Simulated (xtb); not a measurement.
Intended: CHO₂ (SMILES O=C[O-]), charge -1, singlet, geometry from GFN2-xTB, GFN2-xTB with ALPB(water) (xtb 6.7.1).

Here is a job for xtb.
```
$ xtb mol.xyz --gfn 2 --chrg 0 --uhf 0 --alpb water --json

# file mol.xyz
4

O     -1.03999170    -0.46775065    -0.00405004
C     -0.07158051     0.29026371     0.00151333
O      1.13823216     0.06937908     0.00197307
H     -0.35644062     1.44539027     0.00753576
```

It wrote (shortened):

```
   ID    Z sym.   atoms
    1    8 O      1, 3
    2    6 C      2
    3    1 H      4

           -------------------------------------------------
          |                Calculation Setup                |
           -------------------------------------------------

           -------------------------------------------------
          |                 G F N 2 - x T B                 |
           -------------------------------------------------

      * Solvation model:               ALPB
        Solvent                        water
        Parameter file                 internal GFN2-xTB/ALPB
        Dielectric constant                8.0200E+01
        Reference state                gsolv [1 M gas/solution]
        Free energy shift                  1.0808E-03 Eh       6.7819E-01 kcal/mol
        Temperature                        2.9815E+02 K
        Density                            1.0000E+00 kg/L
        Solvent mass                       1.8000E+01 g/mol
        Interaction kernel             P16
        Born radius scaling (c1)           1.4744E+00
        Born radii integrator          GBOBC
        Born offset                        0.0000E+00 a0       0.0000E+00 AA
        H-bond correction              true
        Ion screening                  false
        Surface tension                    1.0000E-05 Eh       1.5569E+01 dyn/cm
        Grid points                               230 per atom

          ...................................................
          :                      SETUP                      :
          :.................................................:
          :  # basis functions                  13          :
          :  # atomic orbitals                  13          :
          :  # shells                            7          :
          :  # electrons                        17          :
          :  max. iterations                   250          :
          :  Hamiltonian                  GFN2-xTB          :
          :  restarted?                      false          :
          :  GBSA solvation                   true          :
          :  PC potential                    false          :
          :  electronic temp.          300.0000000     K    :
          :  accuracy                    1.0000000          :
          :  -> integral cutoff          0.2500000E+02      :
          :  -> integral neglect         0.1000000E-07      :
          :  -> SCF convergence          0.1000000E-05 Eh   :
[...]
         :: total energy             -10.697850473769 Eh    ::
[...]
        10                         -0.2606136              -7.0917 (LUMO)
        11                          0.0359777               0.9790
        12                          0.3357653               9.1366
        13                          0.5978389              16.2680
      -------------------------------------------------------------
                  HL-Gap            0.1809507 Eh            4.9239 eV
             Fermi-level           -0.4078965 Eh          -11.0994 eV

     #   Z          covCN         q      C6AA      α(0)
     1   8 O        0.856    -0.342    20.563     6.080
     2   6 C        2.605     0.374    20.680     7.437
     3   8 O        0.856    -0.342    20.563     6.080
     4   1 H        0.894     0.311     0.680     1.290

 Mol. C6AA /au·bohr⁶  :        207.019998
 Mol. C8AA /au·bohr⁸  :       4598.237791
 Mol. α(0) /au        :         20.886414

Wiberg/Mayer (AO) data.
largest (>0.10) Wiberg bond orders for each atom

 ---------------------------------------------------------------------------
     #   Z sym  total        # sym  WBO       # sym  WBO       # sym  WBO
 ---------------------------------------------------------------------------
     1   8 O    2.156 --     2 C    1.651     3 O    0.411
     2   6 C    3.924 --     3 O    1.651     1 O    1.651     4 H    0.622
     3   8 O    2.156 --     2 C    1.651     1 O    0.411
     4   1 H    0.808 --     2 C    0.622
 ---------------------------------------------------------------------------

Topologies differ in total number of bonds
Writing topology from bond orders to xtbtopo.mol

molecular dipole:
                 x           y           z       tot (Debye)
 q only:       -0.323       1.311       0.007
   full:       -0.358       1.450       0.008       3.797
molecular quadrupole (traceless):
                xx          xy          yy          xz          yz          zz
 q only:       -3.837      -1.936       3.535      -0.017       0.015       0.301
  q+dip:       -5.352      -2.647       4.729      -0.023       0.019       0.623
   full:       -5.762      -2.685       4.466      -0.025       0.014       1.296

           -------------------------------------------------
          | TOTAL ENERGY              -10.697850473769 Eh   |
          | GRADIENT NORM               0.070892669554 Eh/α |
          | HOMO-LUMO GAP               4.923920159151 eV   |
           -------------------------------------------------

normal termination of xtb
```

Diagnose this run.

The charge was typed as 0. The run ends without an error, but with the wrong result: -10.69785 Eh against -11.10772 Eh for the correct input (257.2 kcal/mol). Signs: gap 4.92 eV in place of 5.37 eV; gradient norm 0.071 Eh/bohr in place of 0.009 Eh/bohr. Mend: --chrg -1.
```diff
-$ xtb mol.xyz --gfn 2 --chrg 0 --uhf 0 --alpb water --json
+$ xtb mol.xyz --gfn 2 --chrg -1 --uhf 0 --alpb water --json
```
